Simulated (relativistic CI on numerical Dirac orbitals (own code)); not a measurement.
## One change at a time: At74+

Base calculation: Dirac-Coulomb-Breit CI, separate exchange-only KLI orbitals for each configuration, QED by a radiative potential, unscaled Slater integrals.

Configurations in the expansion (outside the closed core [Ne]): 3s, 3p, 3d, 4s, 4p, 4d, 4f, 5s, 5p, 5d, 5f, 5g, 6s, 6p, 6d. Levels of other configurations are missing.

Variants: (1) valence Slater integrals scaled by 0.9; (2) Breit term removed; (3) one mean potential for all configurations. Shifts of the energy above 3s ²S1/2, in eV, for the lowest level and the first level of each name with at least 55 % of one term (blank where a level changes its place among those of its configuration and J or its character, or is not in the variant):

| Level | Base | Δ(1) | Δ(2) | Δ(3) |
| --- | --- | --- | --- | --- |
| 3s ²S1/2 | 0.00 | 0.00 | 0.00 | 0.00 |
| 3p ²P°1/2 | 200.25 | 0.00 | -7.03 | +0.22 |
| 3p ²P°3/2 | 928.12 | 0.00 | +0.49 | +0.22 |
| 3d ²D3/2 | 1149.72 | 0.00 | +2.55 | 0.00 |
| 3d ²D5/2 | 1310.12 | 0.00 | +6.52 | 0.00 |
| 4s ²S1/2 | 4576.69 | 0.00 | +6.26 | -0.40 |
| 4p ²P°1/2 | 4658.97 | 0.00 | +3.49 | -0.30 |
| 4p ²P°3/2 | 4957.16 | 0.00 | +6.32 | -0.30 |
| 4d ²D3/2 | 5041.15 | 0.00 | +7.38 | -0.41 |
| 4d ²D5/2 | 5110.43 | 0.00 | +8.89 | -0.41 |
| 4f ²F°5/2 | 5153.21 | 0.00 | +9.92 | -0.61 |
| 4f ²F°7/2 | 5183.84 | 0.00 | +10.13 | -0.61 |
| 5s ²S1/2 | 6606.43 | 0.00 | +8.28 | -0.49 |
| 5p ²P°1/2 | 6647.54 | 0.00 | +6.92 | -0.42 |
| 5p ²P°3/2 | 6797.33 | 0.00 | +8.28 | -0.45 |
| 5d ²D3/2 | 6838.38 | 0.00 | +8.86 | -0.48 |
| 5d ²D5/2 | 6874.07 | 0.00 | +9.59 | -0.50 |
| 5f ²F°5/2 | 6895.35 | 0.00 | +10.01 | -0.62 |
| 5f ²F°7/2 | 6911.11 | 0.00 | +10.16 | -0.61 |
| 5g ²G7/2 | 6914.02 | 0.00 | +10.20 | -0.63 |
| 5g ²G9/2 | 6923.33 | 0.00 | +10.20 | -0.63 |
| 6s ²S1/2 | 7678.69 | 0.00 | +9.13 | -0.53 |

At this charge energies of transitions that change n are usually good to better than 1 %, and those within a shell (Δn = 0) to a few per cent.

Ionisation energy from the two ground configurations alone: base 9993.85 eV; Breit term removed 10004.1 eV. The NIST ASD value (theoretical) is 9990 eV.

Timing: 4 timed runs behind this took 0.28 to 0.57 s of wall time each, on one thread (processor not recorded).
